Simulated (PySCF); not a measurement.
# C₆ coefficients of unlike pairs at MN15

Calculated with PySCF 2.14 from the dipole response of each species, C₆(A,B) = (3/π) ∫ α_A(iu) α_B(iu) du, in atomic units, from isotropic polarisabilities. For ions this is the dispersion term alone; charge-induced terms of lower order in 1/R come first.

```
species                configuration                                                                            basis      relativity  α (bohr³)  C₆ (like pair)
    Cl⁺            [Ne] 3s2 3p4 (3P)  aug-cc-pV(T+d)Z with one added diffuse shell each of s, p, d, f type (7s6p5d3f)            none      8.631           39.64
    In⁺           [Kr] 4d10 5s2 (1S)             def2-QZVPPD with the def2 core potential (28 electrons) (8s6p5d4f1g)  core potential      24.73           171.8
     Fe            [Ar] 3d6 4s2 (5D)                                                         def2-TZVPPD (6s6p4d2f1g)            none      63.91           559.4
   At²⁺  [Xe] 4f14 5d10 6s2 6p3 (4S)                                                 aug-cc-pwCVTZ-DK3 (11s10p8d5f1g)   spin-free X2C      15.19           122.8
```

**Question.** Estimate C₆ for Fe with Cl⁺.

**Answer.** The integral gives 124.8. The combination rule 2 C_A C_B / (C_A α_B/α_A + C_B α_A/α_B) gives 120.2 and the geometric mean 148.9.

No spin-orbit coupling is included, so At²⁺, close to jj coupling, stand for model states.

The other pairs:

```json
{"pair": "At²⁺, Fe", "C₆": "218.4"}
{"pair": "At²⁺, Cl⁺", "C₆": "69.55"}
{"pair": "At²⁺, In⁺", "C₆": "140.9"}
{"pair": "Fe, In⁺", "C₆": "291.4"}
{"pair": "In⁺, Cl⁺", "C₆": "80.13"}
```
